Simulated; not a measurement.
Ionisation ladder of sulfur, from S I to S XVI. Each ion is in the ground configuration listed by NIST, and IE = E(next ion) - E(this ion), with E = 0 for the bare nucleus. Method: scalar-relativistic Kohn-Sham, PBE, spin-unpolarised, spherical densities, point nucleus; computed with a radial shooting solver on a logarithmic mesh with Libxc functionals.

| species | configuration | IE, Delta-SCF (eV) | -e(HOMO) (eV) | HOMO | <r> HOMO (bohr) | IE, NIST (eV) | kind | error (eV) |
|---|---|---|---|---|---|---|---|---|
| S I | [Ne] 3s2 3p4 | 11.769 | 7.009 | 3p | 2.07 | 10.360 | exp. | +1.409 |
| S II | [Ne] 3s2 3p3 | 22.284 | 16.796 | 3p | 1.90 | 23.338 | exp. | -1.054 |
| S III | [Ne] 3s2 3p2 | 34.042 | 27.979 | 3p | 1.77 | 34.86 | semi-emp. | -0.818 |
| S IV | [Ne] 3s2 3p1 | 46.797 | 40.275 | 3p | 1.66 | 47.22 | semi-emp. | -0.425 |
| S V | [Ne] 3s2 | 73.242 | 65.927 | 3s | 1.47 | 72.595 | exp. | +0.647 |
| S VI | [Ne] 3s1 | 88.117 | 80.614 | 3s | 1.41 | 88.053 | exp. | +0.064 |
| S VII | [Ne] | 282.55 | 258.16 | 2p | 0.436 | 280.95 | exp. | +1.6 |
| S VIII | [He] 2s2 2p5 | 333.28 | 307.48 | 2p | 0.420 | 328.79 | exp. | +4.5 |
| S IX | [He] 2s2 2p4 | 386.77 | 359.61 | 2p | 0.405 | 379.8 | semi-emp. | +6.9 |
| S X | [He] 2s2 2p3 | 442.85 | 414.42 | 2p | 0.392 | 447.7 | semi-emp. | -4.9 |
| S XI | [He] 2s2 2p2 | 501.34 | 471.74 | 2p | 0.379 | 504.6 | semi-emp. | -3.2 |
| S XII | [He] 2s2 2p1 | 561.96 | 531.35 | 2p | 0.368 | 564.41 | semi-emp. | -2.5 |
| S XIII | [He] 2s2 | 653.11 | 626.67 | 2s | 0.413 | 652.0 | semi-emp. | +1.2 |
| S XIV | [He] 2s1 | 704.81 | 679.41 | 2s | 0.406 | 706.99 | theory | -2.2 |
| S XV | [He] | 3245.7 | 3127.0 | 1s | 0.0958 | 3223.8 | theory | +21.9 |
| S XVI | 1s1 | 3470.0 | 3363.3 | 1s | 0.0939 | 3494.2 | theory | -24.2 |

Reference values: NIST Atomic Spectra Database (exp. = measured, semi-emp. = semi-empirical, theory = theoretical value adopted there). Errors are taken from the NIST values before rounding. The ionisation energy per charge of the ion left behind rises most, in proportion, at S XV ([He]), from 50.343 to 216.38 eV. Against the entries that are not theoretical the mean signed error is +0.7 % and the largest +13.6 %. Spin polarisation and multiplet splitting are left out, so open shells lie too high by an amount that depends on their filling.

Beside tabulated values, note that spin-unpolarised runs miss the spin-polarisation part of the exchange energy of open shells.

Timing: 16 timed runs behind this took 0.02 to 0.06 s of wall time each (median 0.04 s), on one thread (processor not recorded).
